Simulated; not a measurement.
Species: Pu LVII. Configuration: [Kr] 4d2.

All-electron calculation, scalar-relativistic Kohn-Sham, exchange-only LDA, spin-polarised, spherical densities, point nucleus; open shells are filled with parallel spins first (spin-orbit coupling, left out, can overturn this in heavy ions). Program: a radial shooting solver on a logarithmic mesh with Libxc functionals.

Energy parts (eV):
| part | energy |
|---|---|
| total | -737849.79 |
| kinetic | 889287.29 |
| electron-nucleus | -1753333.93 |
| Hartree | 135543.91 |
| exchange | -9347.06 |

Orbitals (lengths in bohr, moments of r in powers of bohr):
orbital  occ.  eigenvalue (eV)      <r>      <r^2>  <1/r>
1s up       1        -125431.2  0.01321  0.0002458  128.0
1s down     1        -125431.0  0.01321  0.0002458  128.0
2s up       1        -26164.15  0.05541   0.003658  30.17
2s down     1        -26160.93  0.05540   0.003657  30.17
2p up       3        -22105.83  0.05195   0.003310  24.84
2p down     3        -22102.97  0.05195   0.003310  24.84
3s up       1        -8853.238   0.1415    0.02292  11.24
3s down     1        -8850.918   0.1415    0.02291  11.24
3p up       3        -7723.732   0.1456    0.02456  9.755
3p down     3        -7721.207   0.1455    0.02455  9.757
3d up       5        -6811.537   0.1320    0.02025  9.027
3d down     5        -6808.420   0.1319    0.02024  9.028
4s up       1        -4154.862   0.2837    0.09060  5.404
4s down     1        -4146.437   0.2837    0.09061  5.404
4p up       3        -3739.649   0.2979     0.1005  4.842
4p down     3        -3731.336   0.2980     0.1006  4.840
4d up       2        -3377.423   0.2951    0.09964  4.507
4d down     0        -3369.079   0.2952    0.09970  4.506
5s up       0        -2396.800   0.4822     0.2601  3.132
5s down     0        -2392.207   0.4828     0.2607  3.127
5p up       0        -2205.821   0.5066     0.2883  2.872
5p down     0        -2201.624   0.5073     0.2890  2.867

The highest occupied level is 4d up at -3377.4 eV. The density falls to 0.001 e/bohr^3 at r = 0.80 bohr. Summed over all electrons, <r^2> = 1.407 bohr^2, which gives a Langevin (diamagnetic) susceptibility term of -1.11 x 10^-6 cm^3/mol.

Cost: the run behind this needed 0.22 s of wall time on one thread (processor not recorded).
